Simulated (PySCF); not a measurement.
CH₇AlO₂S (SMILES S.[CH3][Al]([OH])[OH]), singlet, at a GFN2-xTB geometry (such geometries of metal compounds can be far from the true shape), with bond 12-10 at 1.8 times its length; PySCF with CASSCF(2,4)/6-31G.

The PySCF input:
```python
from pyscf import gto, scf, mcscf, mp
import numpy

mol = gto.M(
    atom='''
Al    0.54057735    0.48926664    0.11128277
C     1.73300877   -0.22029669   -1.32203896
H     2.04638451   -1.25176550   -1.15946850
H     2.64769896    0.37092516   -1.37940539
H     1.27907633   -0.17277592   -2.31205536
O     0.74218355   -0.08356539    1.65982019
H     1.05606940   -0.26899433    2.53084291
O    -0.36783618    1.84937439   -0.14333127
H    -0.75927011    2.65775524   -0.43245871
S    -1.49082029   -1.12620932   -0.26149353
H    -0.87386449   -2.01724815    0.50346440
H    -2.34129640    0.06629698    1.62511756
''',
    basis='6-31g',
    verbose=4,
)

mf = scf.RHF(mol)
mf.kernel()
mc = mcscf.CASSCF(mf, 4, 2)
mc.fix_spin_(ss=0.0)
noons, natorbs = mcscf.addons.make_natural_orbitals(mp.MP2(mf).run())
mc.kernel(natorbs)
occ = numpy.linalg.eigvalsh(mc.fcisolver.make_rdm1(mc.ci, mc.ncas, mc.nelecas))[::-1]
ss = mc.fcisolver.spin_square(mc.ci, mc.ncas, mc.nelecas)[0]
print('natural occupations', occ.round(4), ' <S^2>', round(ss, 4))
```

It wrote (shortened):

```
PySCF version 2.14.0

[INPUT] verbose = 4
[INPUT] num. atoms = 12
[INPUT] num. electrons = 58
[INPUT] charge = 0
[INPUT] spin (= nelec alpha-beta = 2S) = 0
[INPUT] symmetry False subgroup None
[INPUT] Mole.unit = angstrom
[INPUT] Symbol           X                Y                Z      unit          X                Y                Z       unit  Magmom
[INPUT]  1 Al     0.540577350000   0.489266640000   0.111282770000 AA    1.021543140643   0.924579951486   0.210293957683 Bohr   0.0
[INPUT]  2 C      1.733008770000  -0.220296690000  -1.322038960000 AA    3.274911946769  -0.416300410248  -2.498291560405 Bohr   0.0
[INPUT]  3 H      2.046384510000  -1.251765500000  -1.159468500000 AA    3.867106269452  -2.365493967179  -2.191077915060 Bohr   0.0
[INPUT]  4 H      2.647698960000   0.370925160000  -1.379405390000 AA    5.003425894696   0.700946965110  -2.606698401849 Bohr   0.0
[INPUT]  5 H      1.279076330000  -0.172775920000  -2.312055360000 AA    2.417103956114  -0.326499169720  -4.369151415233 Bohr   0.0
[INPUT]  6 O      0.742183550000  -0.083565390000   1.659820190000 AA    1.402523643657  -0.157915700592   3.136605575124 Bohr   0.0
[INPUT]  7 H      1.056069400000  -0.268994330000   2.530842910000 AA    1.995681934534  -0.508325612761   4.782599964197 Bohr   0.0
[INPUT]  8 O     -0.367836180000   1.849374390000  -0.143331270000 AA   -0.695109638906   3.494811098885  -0.270856845386 Bohr   0.0
[INPUT]  9 H     -0.759270110000   2.657755240000  -0.432458710000 AA   -1.434812562468   5.022429509728  -0.817228522083 Bohr   0.0
[INPUT] 10 S     -1.490820290000  -1.126209320000  -0.261493530000 AA   -2.817242049045  -2.128227173733  -0.494151155046 Bohr   0.0
[INPUT] 11 H     -0.873864490000  -2.017248150000   0.503464400000 AA   -1.651364556083  -3.812046528786   0.951409829468 Bohr   0.0
[INPUT] 12 H     -2.341296400000   0.066296980000   1.625117560000 AA   -4.424408972430   0.125283135086   3.071027108621 Bohr   0.0

nuclear repulsion = 291.430896505756
number of shells = 43
number of NR pGTOs = 186
number of NR cGTOs = 67
basis = 6-31g
ecp = {}

******** <class 'pyscf.scf.hf.RHF'> ********
method = RHF
initial guess = minao
damping factor = 0
level_shift factor = 0
DIIS = <class 'pyscf.scf.diis.CDIIS'>
diis_start_cycle = 1
diis_space = 8
diis_damp = 0
SCF conv_tol = 1e-09
SCF conv_tol_grad = None
SCF max_cycles = 50
direct_scf = True
direct_scf_tol = 1e-13
Set gradient conv threshold to 3.16228e-05
Initial guess from minao.
init E= -830.924029234874
  HOMO = -0.297248301730801  LUMO = -0.12812541383295  gap/eV = 4.60207
cycle= 1 E= -830.777710161046  delta_E= 0.146  |g|= 0.77  |ddm|= 2.83
  HOMO = -0.310246058009044  LUMO = -0.0991395748478476  gap/eV = 5.74450
cycle= 2 E= -830.890229894337  delta_E= -0.113  |g|= 0.468  |ddm|= 1.03
  HOMO = -0.368667761393227  LUMO = -0.0828383442168292  gap/eV = 7.77781
cycle= 3 E= -830.933304486243  delta_E= -0.0431  |g|= 0.0484  |ddm|= 0.363
  HOMO = -0.3802727217782  LUMO = -0.0616645590530565  gap/eV = 8.66977
cycle= 4 E= -830.934940165423  delta_E= -0.00164  |g|= 0.0108  |ddm|= 0.127
  HOMO = -0.377990031028906  LUMO = -0.0597295289053774  gap/eV = 8.66031
cycle= 5 E= -830.935049012799  delta_E= -0.000109  |g|= 0.00551  |ddm|= 0.0301
  HOMO = -0.379398169795594  LUMO = -0.0592586059975921  gap/eV = 8.71144
cycle= 6 E= -830.935070471228  delta_E= -2.15e-05  |g|= 0.00147  |ddm|= 0.0135
  HOMO = -0.379623334222506  LUMO = -0.0589803549052152  gap/eV = 8.72514
cycle= 7 E= -830.935074784505  delta_E= -4.31e-06  |g|= 0.00076  |ddm|= 0.00577
  HOMO = -0.379597552566484  LUMO = -0.0589429478266537  gap/eV = 8.72546
cycle= 8 E= -830.935076276728  delta_E= -1.49e-06  |g|= 0.000461  |ddm|= 0.00349
  HOMO = -0.379592472883655  LUMO = -0.0589684449366832  gap/eV = 8.72462
cycle= 9 E= -830.935077015297  delta_E= -7.39e-07  |g|= 0.00016  |ddm|= 0.00345
  HOMO = -0.379590197924889  LUMO = -0.058979537602837  gap/eV = 8.72426
cycle= 10 E= -830.935077107967  delta_E= -9.27e-08  |g|= 4.1e-05  |ddm|= 0.00152
  HOMO = -0.379591004997993  LUMO = -0.0589779249488251  gap/eV = 8.72433
cycle= 11 E= -830.935077109917  delta_E= -1.95e-09  |g|= 1.76e-05  |ddm|= 0.00016
  HOMO = -0.379591760366513  LUMO = -0.0589766191186614  gap/eV = 8.72438
cycle= 12 E= -830.935077110256  delta_E= -3.39e-10  |g|= 4.18e-06  |ddm|= 6.48e-05
  HOMO = -0.379591906176497  LUMO = -0.0589763880924474  gap/eV = 8.72439
Extra cycle  E= -830.935077110277  delta_E= -2.14e-11  |g|= 2.16e-06  |ddm|= 1e-05
converged SCF energy = -830.935077110277

******** <class 'pyscf.mp.mp2.RMP2'> ********
nocc = 29, nmo = 67
E(RMP2) = -831.399182738237  E_corr = -0.464105627959959
E(SCS-RMP2) = -831.402720982354  E_corr = -0.467643872076249
E_corr(same-spin) = -0.10301870939504
E_corr(oppo-spin) = -0.361086918564919

******** <class 'pyscf.mcscf.mc1step.CASSCF'> ********
CAS (1e+1e, 4o), ncore = 28, nvir = 35
max_cycle_macro = 50
max_cycle_micro = 4
conv_tol = 1e-07
conv_tol_grad = None
orbital rotation max_stepsize = 0.02
orbital rotation threshold for CI restart = 0.01
augmented hessian ah_max_cycle = 30
augmented hessian ah_conv_tol = 1e-12
augmented hessian ah_linear dependence = 1e-14
augmented hessian ah_level shift = 1e-08
augmented hessian ah_start_tol = 2.5
augmented hessian ah_start_cycle = 3
augmented hessian ah_grad_trust_region = 3
kf_trust_region = 3
kf_interval = 4
ci_response_space = 4
ci_grad_trust_region = 3
with_dep4 0
natorb = False
canonicalization = True
sorting_mo_energy = False
ao2mo_level = 2
internal_rotation = False
******** <class 'pyscf.fci.addons.SpinPenaltyFCISolver'> ********
max. cycles = 50
conv_tol = 1e-08
davidson only = True
linear dependence = 1e-12
level shift = 0.001
max iter space = 12
nroots = 1
pspace_size = 400
spin = None
CASCI E = -830.999981567902  S^2 = 0.0000000
Set conv_tol_grad to 0.000316228
macro iter   1 ( 16 JK    4 micro), CASSCF E = -831.006044353362  dE = -6.06278546e-03  S^2 = 0.0000000
               |grad[o]|=0.0839  |grad[c]|=0.00616  |ddm|=0.0814  |maxRot[o]|=0.126
macro iter   2 ( 21 JK    4 micro), CASSCF E = -831.006075272300  dE = -3.09189387e-05  S^2 = 0.0000000
               |grad[o]|=0.00216  |grad[c]|=0.00193  |ddm|=0.000584  |maxRot[o]|=0.308
macro iter   3 ( 21 JK    4 micro), CASSCF E = -831.006147859812  dE = -7.25875120e-05  S^2 = 0.0000000
               |grad[o]|=0.00149  |grad[c]|=0.00167  |ddm|=0.000977  |maxRot[o]|= 0.31
macro iter   4 ( 21 JK    4 micro), CASSCF E = -831.006192099328  dE = -4.42395162e-05  S^2 = 0.0000000
               |grad[o]|=0.000989  |grad[c]|=0.000755  |ddm|=0.000212  |maxRot[o]|=0.296
macro iter   5 ( 11 JK    2 micro), CASSCF E = -831.006194257562  dE = -2.15823331e-06  S^2 = 0.0000000
               |grad[o]|=0.000261  |grad[c]|=0.000698  |ddm|=0.000126  |maxRot[o]|=0.156
macro iter   6 (  6 JK    1 micro), CASSCF E = -831.006197297961  dE = -3.04039872e-06  S^2 = 0.0000000
               |grad[o]|=0.000107  |grad[c]|=0.00129  |ddm|=0.0001  |maxRot[o]|=0.0797
macro iter   7 (  6 JK    1 micro), CASSCF E = -831.006203946285  dE = -6.64832498e-06  S^2 = 0.0000000
               |grad[o]|=0.000117  |grad[c]|=0.0017  |ddm|=0.000223  |maxRot[o]|=0.0796
macro iter   8 (  6 JK    1 micro), CASSCF E = -831.006214066709  dE = -1.01204237e-05  S^2 = 0.0000000
               |grad[o]|=0.000109  |grad[c]|=0.00177  |ddm|=0.000292  |maxRot[o]|=0.0796
macro iter   9 (  6 JK    1 micro), CASSCF E = -831.006225933574  dE = -1.18668644e-05  S^2 = 0.0000000
               |grad[o]|=0.000117  |grad[c]|=0.00159  |ddm|=0.000327  |maxRot[o]|=0.0797
macro iter  10 (  6 JK    1 micro), CASSCF E = -831.006238722044  dE = -1.27884703e-05  S^2 = 0.0000000
               |grad[o]|=0.000119  |grad[c]|=0.00142  |ddm|=0.000314  |maxRot[o]|=0.0797
macro iter  11 (  6 JK    1 micro), CASSCF E = -831.006251798321  dE = -1.30762776e-05  S^2 = 0.0000000
               |grad[o]|=0.000125  |grad[c]|=0.00127  |ddm|=0.00029  |maxRot[o]|=0.0797
macro iter  12 (  6 JK    1 micro), CASSCF E = -831.006263904086  dE = -1.21057647e-05  S^2 = 0.0000000
               |grad[o]|=0.000127  |grad[c]|=0.00108  |ddm|=0.000235  |maxRot[o]|=0.0797
macro iter  13 (  6 JK    1 micro), CASSCF E = -831.006273599922  dE = -9.69583618e-06  S^2 = 0.0000000
               |grad[o]|=0.00012  |grad[c]|=0.000844  |ddm|=0.000166  |maxRot[o]|=0.0797
macro iter  14 (  6 JK    1 micro), CASSCF E = -831.006279378355  dE = -5.77843241e-06  S^2 = 0.0000000
               |grad[o]|=0.000101  |grad[c]|=0.000555  |ddm|=9.66e-05  |maxRot[o]|=0.0797
macro iter  15 (  4 JK    1 micro), CASSCF E = -831.006280381170  dE = -1.00281511e-06  S^2 = 0.0000000
               |grad[o]|=6.65e-05  |grad[c]|=0.00018  |ddm|=0.000116  |maxRot[o]|= 0.04
macro iter  16 (  3 JK    1 micro), CASSCF E = -831.006280430279  dE = -4.91094170e-08  S^2 = 0.0000000
               |grad[o]|=3.24e-05  |grad[c]|=7.68e-05  |ddm|=7.16e-05  |maxRot[o]|=0.0109
macro iter  17 (  1 JK    1 micro), CASSCF E = -831.006280430349  dE = -7.02584657e-11  S^2 = 0.0000000
               |grad[o]|=1.37e-05  |grad[c]|=1.08e-05  |ddm|=1.2e-05  |maxRot[o]|=    0
1-step CASSCF converged in  17 macro (152 JK  30 micro) steps
CASSCF canonicalization
Density matrix diagonal elements [1.64568697e+00 3.53991493e-01 1.58595911e-04 1.62945028e-04]
CASSCF energy = -831.006280430349
CASCI E = -831.006280430349  E(CI) = -1.26504133409048  S^2 = 0.0000000
natural occupations [1.648e+00 3.518e-01 2.000e-04 1.000e-04]  <S^2> 0.0
```
